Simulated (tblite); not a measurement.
Problem. What does the GFN2-xTB structure of `CCP(C)c1ccncc1` look like in three dimensions?

Solution. 
```xyz
22
C8H12NP angstrom
C     -3.2064    0.4784    0.4222
C     -1.7041    0.6334    0.6246
P     -0.7701    0.2860   -0.9510
C     -0.9897   -1.5559   -1.0030
C      0.9565    0.2856   -0.3238
C      1.9394   -0.2788   -1.1362
C      3.2562   -0.2606   -0.7141
N      3.6473    0.2823    0.4275
C      2.7229    0.8414    1.1873
C      1.3754    0.8787    0.8625
H     -3.7428    0.7735    1.3223
H     -3.5456    1.1045   -0.4010
H     -3.4670   -0.5532    0.1971
H     -1.3525   -0.0282    1.4223
H     -1.4900    1.6680    0.9063
H     -0.3564   -1.9734   -1.7823
H     -2.0252   -1.7783   -1.2522
H     -0.7358   -2.0090   -0.0453
H      1.6759   -0.7199   -2.0866
H      4.0421   -0.6992   -1.3158
H      3.0813    1.2827    2.1091
H      0.6785    1.3616    1.5291
```

Orientation and origin are arbitrary. Atoms count from 1 in this order. Of the pairs four or more bonds apart, C2···H22 is among the closest relative to their van der Waals radii: 2.65 Å, 91 % of the sum of Bondi's values. The C–P distances run from 1.837 Å (P3–C5, drawn single) to 1.864 Å (C2–P3, drawn single), a spread of 0.027 Å. The 6-membered ring C5–C6–C7–N8–C9–C10 has internal angles of 117.2° to 123.8°; it is planar, 0.01 Å rms from its mean plane, widest ring torsion 2°. The 5 C–C bonds span 1.383 Å (C6–C7, aromatic) to 1.524 Å (C1–C2, drawn single), a spread of 0.141 Å.

Bonds between heavy atoms (Å): C1–C2 1.524, C2–P3 1.864, P3–C4 1.856, P3–C5 1.837, C5–C6 1.394, C6–C7 1.383, C7–N8 1.323, N8–C9 1.321, C9–C10 1.387, C5–C10 1.391.

The geometry is computed with GFN2-xTB (gas phase).

Point group: C1 (no symmetry element, even within 0.4 Å). Its GFN2-xTB frequencies are all real (lowest 25 cm⁻¹). The numbers are those of one conformer (C1–C2–P3–C4 -73°, C2–P3–C5–C6 164°).

Wall-clock times with 22 atoms in the input: GFN2-xTB harmonic vibrations run, 1.7 s; GFN2-xTB geometry optimisation, 2.7 s. They ran on one thread of Arm Neoverse N1. The times give a sense of scale, and aren't a controlled comparison. The hosts were shared with other jobs, which can slow a run.
